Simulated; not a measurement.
Q: All-electron atom: Ra2+ in [Xe] 4f14 5d9.75 6s2 6p6 7s0.25 (fractional occupations, a model configuration). Calculated with a radial shooting solver on a logarithmic mesh with Libxc functionals: scalar-relativistic Kohn-Sham, PBE, spin-polarised, spherical densities, point nucleus; open shells are filled with parallel spins first (spin-orbit coupling, left out, can overturn this in heavy ions). Some entries of the table are withheld. Estimate them.

| orbital | occ. | eigenvalue (eV) | r(max) (bohr) |
|---|---|---|---|
| 1s up | 1 | -104259.8 | 0.008771 |
| 1s down | 1 | -104259.8 | 0.008771 |
| 2s up | 1 | -19173.17 | 0.05161 |
| 2s down | 1 | -19173.12 | 0.05161 |
| 2p up | 3 | -16148.97 | 0.04364 |
| 2p down | 3 | -16148.93 | 0.04364 |
| 3s up | 1 | -4767.721 | 0.1458 |
| 3s down | 1 | -4767.702 | 0.1458 |
| 3p up | 3 | -3918.569 | 0.1476 |
| 3p down | 3 | -3918.549 | 0.1476 |
| 3d up | 5 | -3133.390 | 0.1204 |
| 3d down | 5 | -3133.357 | 0.1204 |
| 4s up | 1 | -1181.478 | 0.3258 |
| 4s down | 1 | -1181.438 | 0.3258 |
| 4p up | 3 | -903.7708 | 0.3463 |
| 4p down | 3 | -903.7329 | 0.3463 |
| 4d up | 5 | -607.8681 | 0.3502 |
| 4d down | 5 | -607.8239 | 0.3502 |
| 4f up | 7 | -288.0585 | 0.3080 |
| 4f down | 7 | -288.0082 | 0.3080 |
| 5s up | 1 | -257.8194 | 0.6883 |
| 5s down | 1 | -257.6186 | 0.6882 |
| 5p up | 3 | -174.8585 | 0.7649 |
| 5p down | 3 | -174.6285 | 0.7647 |
| 5d up | 5 | -84.1657 | 0.8796 |
| 5d down | 4.75 | -83.9322 | 0.8795 |
| 6s up | 1 | -48.8431 | 1.509 |
| 6s down | 1 | -48.7419 | 1.510 |
| 6p up | 3 | -29.8950 | 1.812 |
| 6p down | 3 | -29.8050 | 1.813 |
| 7s up | 0.25 | (1) | (2) |
| 7s down | 0 | (3) | (4) |

A: 
(1) 7s up eigenvalue (eV): -13.2460
(2) 7s up r(max) (bohr): 3.584
(3) 7s down eigenvalue (eV): -12.9260
(4) 7s down r(max) (bohr): 3.565

Cost: the run behind this needed 0.45 s of wall time on one thread (processor not recorded).
